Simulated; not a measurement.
A nudged elastic band was laid between two geometries of Cl2H2Sn + H2O (8 atoms, charge 0, multiplicity 1).

Level of theory: RKS PBE-D4/def2-SVP.

| Quantity | Value |
| --- | --- |
| movable images | 9 |
| climbing image | yes |
| spring | 5.0 eV/Å² |
| optimiser | quadratic models (default) |
| start path | through a guess of the saddle point |
| force threshold | 0.05 eV/Å |
| iteration limit | 60 |
| end points | relaxed |

Image 0:

```xyz
8
Properties=species:S:1:pos:R:3
Sn -0.091 0.179 0.179
H 0.001 0.733 1.802
Cl 2.032 -0.159 -0.912
H -0.792 1.314 -0.927
Cl -1.583 -1.681 -0.173
O 1.012 -1.843 1.397
H 1.759 -1.900 0.762
H 0.359 -2.493 1.057
```

Image 10:

```xyz
8
Properties=species:S:1:pos:R:3
Sn -0.210 -0.492 -0.763
H 1.560 -0.222 3.544
Cl 1.891 0.001 -1.717
H -1.163 0.908 -0.496
Cl -1.256 -2.021 -2.224
O 0.071 -1.379 1.002
H 0.639 -2.169 0.907
H 1.163 -0.475 2.933
```

Problem. What changes between the two ends?

Solution. Bonds broken: Sn1–H2, O6–H8. Bonds formed: Sn1–O6, H2–H8. Cl2H2Sn + H2O becomes Cl2H2OSn + H2.

Problem. Give the energies along the band, and the barrier.

Solution. The run converged. The highest image is number 4 of 0 to 10, 143.6 kJ/mol above the first end and 108.7 kJ/mol above the last; the last end lies 34.9 kJ/mol above the first. A vibrational analysis at the climbing image gives one clearly imaginary mode, 1221i cm⁻¹: a first-order saddle point. The orbitals stay closed-shell, which can raise the energy where a bond breaks towards radicals; this wasn't checked here.

| image | path coordinate (Å) | energy (kJ/mol) | Sn1–H2 (Å) | O6–H8 (Å) | Sn1–O6 (Å) |
| --- | --- | --- | --- | --- | --- |
| 0 | 0.00 | 0.0 | 1.72 | 0.98 | 2.61 |
| 1 | 1.13 | 11.3 | 1.72 | 0.98 | 2.74 |
| 2 | 2.26 | 15.5 | 1.72 | 0.98 | 2.73 |
| 3 | 3.38 | 42.8 | 1.75 | 0.98 | 2.59 |
| 4 | 4.51 | 143.6 | 2.10 | 1.24 | 2.17 |
| 5 | 5.42 | 58.5 | 2.66 | 1.88 | 2.02 |
| 6 | 6.32 | 38.2 | 3.30 | 2.31 | 2.00 |
| 7 | 7.22 | 36.2 | 3.78 | 2.44 | 1.99 |
| 8 | 8.11 | 35.7 | 4.19 | 2.40 | 1.99 |
| 9 | 9.01 | 35.2 | 4.60 | 2.38 | 1.99 |
| 10 | 9.90 | 34.9 | 4.66 | 2.40 | 2.00 |

Problem. What is the geometry of the highest image?

Solution. 
```xyz
8
Properties=species:S:1:pos:R:3
Sn 0.119 -0.283 -0.154
H 0.778 0.276 1.761
Cl 2.024 0.346 -1.378
H -1.104 0.931 -0.047
Cl -0.998 -1.951 -1.452
O 0.817 -1.820 1.206
H 0.232 -2.585 1.400
H 0.827 -0.763 1.849
```

Problem. What are the harmonic wavenumbers there?

Solution. 1221i, 48, 119, 159, 237, 343, 367, 404, 471, 492, 684, 789, 831, 1271, 1588, 1751, 1840, 3632 cm⁻¹.

The band took 34 iterations and roughly 14 core-minutes.

The run took 7.2 min on 2 threads of AMD EPYC 7R43 64-Core Processor (Zen 3) (shared host), peak memory 0.15 GiB.
